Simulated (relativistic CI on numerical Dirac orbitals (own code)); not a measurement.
# Magnetism of Es3+, 5f10, in a crystal field

Calculated by Dirac-Coulomb-Breit CI, orbitals from a KLI potential per configuration, model QED (radiative potential, 1s self-energy scaled to tabulated hydrogen-like ionisation energies), one configuration in a parametric crystal field, unscaled Slater integrals (own radial code). With so little scaling, terms lie 10 to 35 % too far apart, which can change the order of excited levels.

Field parameters in Wybourne normalisation; cubic f-shell fields have B⁴₄ = √(5/14) B⁴₀ and B⁶₄ = −√(7/2) B⁶₀. The field is a parameter set, without covalency.

S is read from ⟨S²⟩ = S(S + 1).

Powder χT (cm³ K mol⁻¹) by Van Vleck's formula, with temperature-independent terms:

| Field | 2 K | 5 K | 10 K | 20 K | 50 K | 100 K | 200 K | 300 K |
| --- | --- | --- | --- | --- | --- | --- | --- | --- |
| C2v, B20 = 540, B22 = -280, B40 = 1550, B42 = 1070, B44 = -1040, B60 = -1840, B62 = -690, B64 = -430, B66 = -150 cm⁻¹ | 7.82 | 9.31 | 9.75 | 10.1 | 10.8 | 11.7 | 12.6 | 13 |
| D3h, B20 = 1370, B40 = -2140, B60 = -1190, B66 = -440 cm⁻¹ | 9.26 | 9.48 | 9.86 | 10.5 | 11.5 | 12.2 | 12.9 | 13.2 |
| D3h, B20 = -840, B40 = -1520, B60 = -1540, B66 = 480 cm⁻¹ | 2.24 | 5.45 | 7.67 | 9.3 | 11.1 | 12.2 | 13 | 13.2 |
| D3h, B20 = 2650, B40 = -650, B60 = -1140, B66 = -390 cm⁻¹ | 9.21 | 9.33 | 9.51 | 9.88 | 10.9 | 12.1 | 13 | 13.2 |
| Oh, B40 = -770, B60 = 1720 cm⁻¹ | 3.14 | 6.76 | 8.82 | 9.7 | 10.3 | 10.9 | 11.7 | 12.2 |
| Oh, B40 = -7220, B60 = 880 cm⁻¹ | 6.25 | 6.67 | 7.38 | 8.67 | 10.8 | 11.9 | 12.5 | 12.8 |

Task: For D3h, B20 = -840, B40 = -1520, B60 = -1540, B66 = 480 cm⁻¹: what effective moment follows at 300 K?

Result: μ_eff = √(8χT) = 10.27 μB. The LS value g√(J(J + 1)) of the free ion's ⁵I8 level is 10.61 μB. The level holds only 80 % of that term, so intermediate coupling accounts for much of any difference.
